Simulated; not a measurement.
Au3+, configuration [Kr] 4d10 4f14 5s1 5p6 5d8 6d1 (not the ground configuration).

All-electron calculation, scalar-relativistic Kohn-Sham, LDA (Slater exchange, Perdew-Wang correlation), spin-polarised, spherical densities, point nucleus; open shells are filled with parallel spins first (spin-orbit coupling, left out, can overturn this in heavy ions). Program: a radial shooting solver on a logarithmic mesh with Libxc functionals.

Energy parts (eV):
| part | energy |
|---|---|
| total | -516854.42 |
| kinetic | 578294.51 |
| electron-nucleus | -1282856.46 |
| Hartree | 197230.63 |
| exchange-correlation | -9523.10 |

Orbitals (lengths in bohr, moments of r in powers of bohr; r(90%) holds 90 % of the orbital's charge):
| orbital | occ. | eigenvalue (eV) | r(90%) |
|---|---|---|---|
| 1s up | 1 | -80774.46 | 0.0308 |
| 1s down | 1 | -80774.22 | 0.0308 |
| 2s up | 1 | -14294.10 | 0.111 |
| 2s down | 1 | -14293.77 | 0.111 |
| 2p up | 3 | -12367.50 | 0.105 |
| 2p down | 3 | -12367.20 | 0.105 |
| 3s up | 1 | -3411.345 | 0.270 |
| 3s down | 1 | -3411.104 | 0.270 |
| 3p up | 3 | -2852.686 | 0.277 |
| 3p down | 3 | -2852.439 | 0.277 |
| 3d up | 5 | -2255.335 | 0.260 |
| 3d down | 5 | -2255.049 | 0.260 |
| 4s up | 1 | -778.6827 | 0.584 |
| 4s down | 1 | -778.2403 | 0.584 |
| 4p up | 3 | -595.4502 | 0.629 |
| 4p down | 3 | -594.9735 | 0.629 |
| 4d up | 5 | -375.5433 | 0.684 |
| 4d down | 5 | -374.9717 | 0.683 |
| 5s up | 1 | -156.9210 | 1.31 |
| 5s down | 0 | -154.7287 | 1.31 |
| 4f up | 7 | -131.1297 | 0.798 |
| 4f down | 7 | -130.3886 | 0.794 |
| 5p up | 3 | -107.0242 | 1.51 |
| 5p down | 3 | -104.7743 | 1.51 |
| 5d up | 5 | -49.9064 | 2.04 |
| 5d down | 3 | -47.9003 | 2.06 |
| 6s up | 0 | -38.9466 | 3.10 |
| 6s down | 0 | -37.6660 | 3.10 |
| 6p up | 0 | -28.1649 | 3.77 |
| 6p down | 0 | -26.9323 | 3.79 |
| 6d up | 1 | -16.6814 | 5.30 |
| 6d down | 0 | -15.5375 | 5.45 |
| 5f up | 0 | -13.3394 | 5.21 |
| 5f down | 0 | -12.2106 | 5.46 |
| 7d up | 0 | -8.5009 | 9.54 |
| 7d down | 0 | -8.1469 | 9.89 |

The highest occupied level is 6d up at -16.681 eV. The configuration is held as typed, so some empty levels lie below it. Spin moment in Bohr magnetons: 4. Summed over all electrons, <r^2> = 49.92 bohr^2, which gives a Langevin (diamagnetic) susceptibility term of -39.5 x 10^-6 cm^3/mol.

Cost: the run behind this needed 0.35 s on one thread (processor not recorded).
